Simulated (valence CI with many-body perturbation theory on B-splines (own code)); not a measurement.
# Th LXXVII: one-electron terms

Method: valence CI with perturbative core correlation (CI+MBPT): four valence electrons over a frozen Dirac-Fock core [Ne], radial functions for each j: 11 s, 11 p, 9 d, 7 f, 5 g, 2 h, 1 i, with the one-electron correlation potential Σ1, the two-electron term Σ2, the three-electron term Σ3, Breit, model QED; selected CI, second order for the rest (own B-spline code, finite nucleus).

The last digits are not significant, and no measured levels were compared; by estimate large intervals hold to a few tenths of a per cent, small ones and those within an open d or f shell to about a per cent.

These are the spectroscopic orbitals of the CI (the correlating ones are not listed), shaped by the core and the other valence electrons. h is the expectation value of the core's Dirac-Fock operator, without the valence repulsion; Σ1 is computed up to l = 3 at one energy for each symmetry, that of its lowest orbital but kept below the first core excitation, so for empty shells it is not the orbital's own correlation shift; Breit and QED include the response of the core.

```
Orbital  h (hartree)  Σ1 (cm⁻¹)  Breit (cm⁻¹)  QED (cm⁻¹)  ⟨r⟩ (bohr)
  3s1/2      -423.95      -8312         99817       88053      0.1419
  4s1/2       -229.1      -2806         38250       35153      0.2649
  5s1/2      -142.93      -1289         18090       17167      0.4276
  6s1/2      -97.532       -704         10077        9646      0.6289
  3p1/2      -415.81     -11083        168280       12386      0.1323
  4p1/2      -225.74      -3690         64633        4932      0.2570
  5p1/2      -141.26      -1705         30658        2433      0.4209
  6p1/2      -96.582       -934         17138        1374      0.6235
  3p3/2      -379.99      -8310         80692       16556      0.1466
  4p3/2      -211.08      -2967         31892        6752      0.2762
  5p3/2      -133.91      -1413         18002        3384      0.4450
  6p3/2      -92.392       -787         10208        1932      0.6524
  3d3/2      -371.07     -10866         72359       -1464      0.1244
  4d3/2      -207.67      -3151         26741        -317      0.2559
  5d3/2      -132.24      -1419         12789        -105      0.4263
  3d5/2      -363.26      -8738         34381        2424      0.1287
  4d5/2      -204.31      -2512         12381        1253      0.2611
  5d5/2      -130.51      -1134          6151         684      0.4327
  4f5/2      -202.57      -2559          2736        -486      0.2262
  5f5/2      -129.64      -1251          1877        -249      0.3988
  4f7/2       -201.1      -2328           919         303      0.2289
  5f7/2      -128.88      -1128           622         155      0.4019
  5g7/2      -128.72                     64.3        -130      0.3524
  5g9/2      -128.28                     16.5         100      0.3543
```

Among the shells of the start configuration 3s2 3p2, Σ1 is largest in size for 3p1/2, where it is 0.012 % of h.

Lowest root of each symmetry, sizes in configuration state functions:

```
J  Parity  Roots  Reference  Variational  Second order  Change by selected CI (cm⁻¹)  Change by second order (cm⁻¹)
0    even      8         39        16289         31453                        -16231                              0
1    even     11         69        39618         83205                        -13819                             -4
2    even     16         97        40000        176112                        -14769                            -37
3    even     10         70        39999        103776                        -18720                            -35
4    even      6         51        39984        145112                        -16753                            -40
5    even      2         19        22989         75379                        -15666                            -15
0     odd      5         28        14114         23456                        -13000                             -2
1     odd     10         72        38656         59262                        -16585                             -3
2     odd     11         83        39999         73117                        -13785                            -16
3     odd      7         67        39995        104055                        -20363                            -24
4     odd      2         41        30244         88984                        -16639                             -9
5     odd      1         19        20461         78044                        -23128                            -21
```

Cost: the run behind this needed 3.4 min on one thread of Arm Neoverse V1. The host was shared with other jobs.
